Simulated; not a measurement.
Values are calculated unless marked as measured or tabulated.
Kinetic energies: the exact non-interacting value of the Kohn-Sham orbitals and orbital-free approximations, as 100 (|E| - |E exact|)/|E exact|, negative where the magnitude is too small. Species: Nb34+ [He] 2s2 2p3; Cm+ [Rn] 5f7 7s2. Code: a radial shooting solver on a logarithmic mesh with Libxc functionals. Model: non-relativistic Kohn-Sham, exchange-only PBE, spin-polarised, spherical densities, point nucleus. Every spin shell is full or empty, so the densities are truly spherical. Functionals are evaluated on that one density, not self-consistently.

functional         Nb34+      Cm+
exact (hartree)  2557.62  28390.9
Thomas-Fermi       -7.97    -4.34
von Weizsacker    -32.14   -66.71
TF + vW           +59.89   +28.96
TF + vW/9          -0.43    -0.64
TF + vW/5          +5.60    +2.32
LC94               -0.02    +0.04
APBEK              +0.03    +0.06
revAPBEK           +0.51    +0.18
Perdew 92          -0.41    -0.63
Thakkar            -0.18    -0.81
Pearson            -2.53    -0.77
PG1               +30.45   +11.57
DePristo-Kress     -0.46    -0.19
Ernzerhof          +0.81    -0.45

Cost: of two timed runs behind this, the shorter needed 0.15 s of wall time and the longer 0.44 s, on one thread (processor not recorded).
